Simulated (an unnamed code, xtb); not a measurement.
One start relaxed at several levels (xtb for GFN2-xTB, else the unnamed code in def2-TZVP; the unnamed code runs restricted): C2H6Cl2Si2, drawn as C[SiH2]C([SiH])(Cl)Cl.

```xyz
12

Cl    -0.9285    -2.4362     1.3099
C      0.1774    -1.1449     0.7902
Si    -0.6507    -0.1256    -0.5431
C      0.4978     1.2053    -1.1788
Cl     1.6684    -1.8729     0.1500
Si     0.5922    -0.0647     2.2572
H     -1.0253    -1.0061    -1.6594
H     -1.8646     0.4999     0.0022
H      1.4148     0.7383    -1.5925
H      0.7721     1.8884    -0.3491
H     -0.0140     1.7819    -1.9761
H     -0.6397     0.5364     2.7895
```
Charge 0, spin multiplicity 1.

Bonds are judged by distance (1.2 times the sum of covalent radii, 1.32 for bridging hydrogen, 1.5 where pieces are held stiffly; atoms across a flat four-ring of two O, N, S or halogen bridges, and doubly bridged s-block atoms, are not joined).

| level | first stationary point | lowering from it (kcal/mol) | final structure | point group | Cl–Si bonds (Å) | C–Cl bonds (Å) | C–Si bonds (Å) | lowest mode (cm⁻¹) | rough cost (core-s, shared machine) |
|---|---|---|---|---|---|---|---|---|---|
| GFN2-xTB | minimum | 0.0 | same bonds | C1 | - | 1.803 to 1.804 | 1.894 to 1.940 | 50 | - |
| PBE | minimum | 0.0 | formed Cl–Si (bonds: 1 Cl–Si, 2 C–Cl, 3 C–H, 3 C–Si, 3 H–Si) | C1 | 2.386 | 1.775 to 1.907 | 1.877 to 1.948 | 52 | 500 |
| PBE0 | minimum | 0.0 | formed Cl–Si (bonds: 1 Cl–Si, 2 C–Cl, 3 C–H, 3 C–Si, 3 H–Si) | C1 | 2.380 | 1.761 to 1.862 | 1.865 to 1.932 | 54 | 1000 |

GFN2-xTB: Another start of this set ends 54.8 kcal/mol lower at this level (C=[SiH]C[SiH](Cl)Cl; C1).
PBE: Another start of this set ends 73.8 kcal/mol lower at this level (C=[SiH]C[SiH](Cl)Cl; C1).
PBE0: Another start of this set ends 77.2 kcal/mol lower at this level (C=[SiH]C[SiH](Cl)Cl; C1).
